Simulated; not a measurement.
Fm2+, 98 electrons, occupied as [Rn] 5f12.

Method: Dirac Kohn-Sham, PW91, spin-unpolarised, spherical densities, finite nucleus; open shells fill j = l - 1/2 first; Fermi nuclear charge, rms radius 5.89 fm (estimated from 0.836 A^(1/3) + 0.57 fm); computed with a radial shooting solver on a logarithmic mesh with Libxc functionals.

Energy parts (hartree):
total: -34883.1230
kinetic: 44893.4432
electron-nucleus: -92022.2742
Hartree: 12808.9484
exchange-correlation: -563.2404

Orbitals (lengths in bohr, moments of r in powers of bohr; <r^-3> diverges for s and p1/2; r(90%) holds 90 % of the orbital's charge):
orbital,occ.,eigenvalue (hartree),<r^4>,r(90%),<r^-3>,<r>,small-component weight
1s1/2,2,-5224.310,1.242e-07,0.0225,-,0.01201,1.55e-01
2s1/2,2,-1008.478,0.00001608,0.0789,-,0.04948,3.72e-02
2p1/2,2,-976.9226,8.902e-06,0.0677,-,0.03950,3.75e-02
2p3/2,4,-762.0328,0.00001967,0.0828,48070,0.05089,3.05e-02
3s1/2,2,-261.4920,0.0005711,0.192,-,0.1294,1.29e-02
3p1/2,2,-246.6938,0.0004748,0.184,-,0.1208,1.29e-02
3p3/2,4,-196.1102,0.0008435,0.212,12370,0.1412,1.09e-02
3d3/2,4,-172.7558,0.0005219,0.188,2221,0.1211,1.07e-02
3d5/2,6,-163.0356,0.0006112,0.196,1620,0.1270,1.03e-02
4s1/2,2,-70.05798,0.01113,0.400,-,0.2792,4.85e-03
4p1/2,2,-63.14091,0.01105,0.400,-,0.2760,4.75e-03
4p3/2,4,-49.40941,0.01838,0.454,3420,0.3147,3.95e-03
4d3/2,4,-38.46951,0.01836,0.456,586.7,0.3084,3.74e-03
4d5/2,6,-36.03150,0.02099,0.471,414.9,0.3195,3.55e-03
4f5/2,6,-21.61425,0.01953,0.464,107.6,0.3022,3.21e-03
4f7/2,8,-20.93715,0.02081,0.471,99.51,0.3075,3.13e-03
5s1/2,2,-16.45975,0.1814,0.800,-,0.5676,1.68e-03
5p1/2,2,-13.59498,0.2091,0.830,-,0.5843,1.58e-03
5p3/2,4,-10.03939,0.3532,0.946,879.4,0.6659,1.28e-03
5d3/2,4,-5.84175,0.5459,1.06,129.3,0.7282,1.06e-03
5d5/2,6,-5.31637,0.6372,1.10,89.54,0.7563,9.91e-04
5f5/2,6,-0.75592,4.902,1.76,12.16,1.093,5.22e-04
5f7/2,6,-0.68370,6.005,1.85,10.78,1.136,4.92e-04
6s1/2,2,-2.72666,4.516,1.79,-,1.256,4.03e-04
6p1/2,2,-1.87756,7.327,2.02,-,1.400,3.21e-04
6p3/2,4,-1.33723,15.38,2.44,122.6,1.677,2.20e-04
6d3/2,0,-0.50084,102.8,3.98,7.389,2.590,8.40e-05
6d5/2,0,-0.47211,125.2,4.17,4.786,2.732,7.40e-05
7s1/2,0,-0.58407,193.9,4.60,-,3.237,5.80e-05
7p1/2,0,-0.42564,371.4,5.40,-,3.803,4.22e-05
7p3/2,0,-0.36066,608.6,6.11,16.78,4.304,3.59e-05

The highest occupied level is 5f7/2 at -18.605 eV. Summed over all electrons, <r^2> = 52.74 bohr^2, which gives a Langevin (diamagnetic) susceptibility term of -41.8 x 10^-6 cm^3/mol. The density falls to 0.001 e/bohr^3 at r = 3.53 bohr. The electron density at the nucleus is 1.218e+07 e/bohr^3.

The run behind this took 0.25 s of wall time on one thread (processor not recorded).
